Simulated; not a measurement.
Species: the zirconium ion Zr4+. Configuration: [Kr].

Method: scalar-relativistic Kohn-Sham, PW91, spin-polarised, spherical densities, point nucleus; computed with a radial shooting solver on a logarithmic mesh with Libxc functionals.

Energy parts (eV):
| part | energy |
|---|---|
| total | -97861.743 |
| kinetic | 100627.096 |
| electron-nucleus | -234083.412 |
| Hartree | 38679.633 |
| exchange-correlation | -3085.061 |

Orbitals (lengths in bohr, moments of r in powers of bohr; <r^-3> diverges for s and p1/2; r(90%) holds 90 % of the orbital's charge):
[
 {"orbital": "1s", "occ.": "2", "eigenvalue (eV)": "-17870.85", "<r^-3>": "-", "<1/r>": "41.26", "r(90%)": "0.0664", "<r^2>": "0.001853"},
 {"orbital": "2s", "occ.": "2", "eigenvalue (eV)": "-2513.627", "<r^-3>": "-", "<1/r>": "9.250", "r(90%)": "0.251", "<r^2>": "0.03117"},
 {"orbital": "2p", "occ.": "6", "eigenvalue (eV)": "-2246.467", "<r^-3>": "2154", "<1/r>": "9.014", "r(90%)": "0.231", "<r^2>": "0.02454"},
 {"orbital": "3s", "occ.": "2", "eigenvalue (eV)": "-447.6813", "<r^-3>": "-", "<1/r>": "3.141", "r(90%)": "0.678", "<r^2>": "0.2409"},
 {"orbital": "3p", "occ.": "6", "eigenvalue (eV)": "-360.6426", "<r^-3>": "346.8", "<1/r>": "2.982", "r(90%)": "0.700", "<r^2>": "0.2487"},
 {"orbital": "3d", "occ.": "10", "eigenvalue (eV)": "-217.7702", "<r^-3>": "45.15", "<1/r>": "2.742", "r(90%)": "0.727", "<r^2>": "0.2470"},
 {"orbital": "4s", "occ.": "2", "eigenvalue (eV)": "-95.6731", "<r^-3>": "-", "<1/r>": "1.139", "r(90%)": "1.72", "<r^2>": "1.596"},
 {"orbital": "4p", "occ.": "6", "eigenvalue (eV)": "-72.8847", "<r^-3>": "49.06", "<1/r>": "1.015", "r(90%)": "1.93", "<r^2>": "1.967"}
]

The highest occupied level is 4p at -72.885 eV. For comparison, the ionisation energy in NIST's Atomic Spectra Database is 80.35 eV (semi-empirical). In exact Kohn-Sham theory the highest level is minus the ionisation energy, but local and semilocal functionals leave it too shallow, through self-interaction and a potential that decays too fast; potentials with the right tail come closer.

The run behind this took 0.18 s (wall time) on one thread of Arm Neoverse V2. The host was shared with other jobs, which can slow a run.
